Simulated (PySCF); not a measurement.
Constitutional and geometric isomers with formula C2H7NO. Gas-phase values, no solvent. One relaxed conformer stands for each flexible species; it need not be the lowest. Strings in code marks are SMILES.

All values below come from PBE-D3(BJ)/def2-TZVP // B3LYP-D3(BJ)/def2-TZVP (PySCF 2.14.0). Excitations are Tamm–Dancoff values on a coarser integration grid. The basis has no diffuse functions, so Rydberg states are missing or too high.

| species | T1 excitation (TDA) (eV) | HOMO–LUMO gap (eV) | S1 excitation (TDA) (eV) | S1 oscillator strength |
|---|---|---|---|---|
| `COCN` | 5.77 | 5.91 | [?] | [?] |
| `CNCO` (C–N–C–O torsion 171°, N–C–O–H torsion -49°) | 5.57 | 5.74 | [?] | 0.010 |
| `C[C@@H](N)O` | 5.95 | 6.05 | 6.14 | 0.035 |

Task: Complete the blanks.

Result: 
- `COCN`, S1 excitation (TDA) (eV): 6.02
- `COCN`, S1 oscillator strength: 0.029
- `CNCO` (C–N–C–O torsion 171°, N–C–O–H torsion -49°), S1 excitation (TDA) (eV): 5.83
